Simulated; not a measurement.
Start from `OC1=NB1` and change one atom or group to get `B1C=N1`.

PBE0-D4/def2-TZVP geometries, multiplicity 1. Each molecule was computed in one conformer, which needn't be the lowest.

```json
{"property": "HOMO energy (PBE0/def2-TZVPP) / eV", "`OC1=NB1`": "-7.72"}
{"property": "LUMO energy (PBE0/def2-TZVPP) / eV", "`OC1=NB1`": "-0.53"}
{"property": "ideal-gas entropy at 298 K and 1 bar (rigid rotor, harmonic PBE0-D4/def2-TZVP) / J/(mol·K)", "`OC1=NB1`": "265"}
{"property": "LUMO energy (B3LYP/def2-TZVPP) / eV", "`OC1=NB1`": "-0.80"}
{"property": "HOMO energy (PBE/def2-TZVPP) / eV", "`OC1=NB1`": "-6.32"}
{"property": "HOMO energy (ωB97M-V/def2-TZVPP) / eV", "`OC1=NB1`": "-10.08"}
```

Task: Give the same properties after the change, and the shifts. (Best estimate.)

Result: The calculation gave: 
```tsv
property	`B1C=N1`	shift
HOMO energy (PBE0/def2-TZVPP) / eV	-7.51	0.21
LUMO energy (PBE0/def2-TZVPP) / eV	-1.07	-0.54
ideal-gas entropy at 298 K and 1 bar (rigid rotor, harmonic PBE0-D4/def2-TZVP) / J/(mol·K)	243	-22
LUMO energy (B3LYP/def2-TZVPP) / eV	-1.34	-0.54
HOMO energy (PBE/def2-TZVPP) / eV	-6.12	0.20
HOMO energy (ωB97M-V/def2-TZVPP) / eV	-9.86	0.22
```

With PBE0 the HOMO rises by 0.21 eV and the LUMO falls by 0.54 eV, so the gap narrows by about 0.75 eV. PBE moves the HOMO by 0.20 eV and ωB97M-V by 0.22 eV. The zero-point energy changes by -16.0 kJ/mol with -3 modes.

B3LYP here is the variant with VWN-RPA as its local correlation; programs differ in this.

Positive LUMOs are unbound, so they and the gaps depend on the basis.

Wall times of runs on species here (5 to 6 atoms): PBE0-D4/def2-TZVPP single point (2 runs), 0.7 to 1.2 s each; B97M-V/def2-TZVPP single point (2 runs), 2.5 to 3.9 s each; wB97M-V/def2-TZVPP single point (2 runs), 2.7 to 4.7 s each; PBE0-D4/def2-TZVP relaxation (2 runs), 6 to 13 s each; PBE0-D4/def2-TZVP vibrational analysis (2 runs), 18 to 36 s each. They ran on 2 threads of Arm Neoverse V2. The hosts were shared, and the program was a development build.
